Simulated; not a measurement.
Task: Valence configurations of Mt I (all share [Rn]). Calculated with a radial shooting solver on a logarithmic mesh with Libxc functionals: Dirac Kohn-Sham, PBE, spin-unpolarised, spherical densities, point nucleus; open shells fill j = l - 1/2 first. Order these by energy: 5f14 6d5 7s2 7p2; 5f13 6d9 7s1; 5f13 6d7 7s2 7p1; 5f14 6d7 7s2; 5f14 6d6 7s2 7p1; 5f14 6d9; 5f13.5 6d7 7s2 7p0.5; 5f14 6d8 7s1; 5f14 6d7 7s1 7p1; 5f13 6d8 7s1 7p1.

Result: From the lowest, in eV above it: 5f14 6d7 7s2 0.000; 5f14 6d6 7s2 7p1 2.853; 5f14 6d8 7s1 3.398; 5f14 6d7 7s1 7p1 5.759; 5f14 6d5 7s2 7p2 6.653; 5f14 6d9 7.042; 5f13.5 6d7 7s2 7p0.5 22.957; 5f13 6d9 7s1 46.972; 5f13 6d7 7s2 7p1 47.863; 5f13 6d8 7s1 7p1 50.118. A standard periodic table (an extrapolation for this element) lists [Rn] 5f14 6d7 7s2 as the ground configuration; this level of theory agrees among the configurations tried. The energies are those of spherical spin-averaged densities, not of single terms.

Time and hardware: 10 timed runs behind this took 0.18 to 0.2 s of wall time each (median 0.19 s), on one thread (processor not recorded).
